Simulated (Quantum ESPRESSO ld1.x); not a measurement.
Po LXXXI, 4 electrons, occupied as [He] 2s1.5 3s0.5 (fractional occupations, a model configuration).

Calculated with ld1.x of Quantum ESPRESSO 7.5: Dirac Kohn-Sham, BLYP, spin-unpolarised, spherical densities, point nucleus.

Energy parts (hartree):
part                     energy
total                  -9479.58
kinetic                12075.61
electron-nucleus      -21695.73
Hartree                  220.29
exchange-correlation     -79.75

Orbitals (lengths in bohr, moments of r in powers of bohr; r(max) is where P^2 peaks):
orbital,occ.,eigenvalue (hartree),r(max),<r^4>
1s1/2,2,-3821.83,0.009450,3.062e-07
2s1/2,1.5,-955.472,0.05402,0.00003679
2p1/2,0,-946.073,0.03897,0.00002058
2p3/2,0,-845.050,0.04646,0.00003320
3s1/2,0.5,-407.354,0.1413,0.0008947
4s1/2,0,-224.003,0.2760,0.009552

The highest occupied level is 3s1/2 at -11084.7 eV. The configuration is held as typed, so some empty levels lie below it. The density falls to 0.001 e/bohr^3 at r = 0.40 bohr.

Time and hardware: the calculation behind this took 0.65 s of wall time on one thread (processor not recorded).
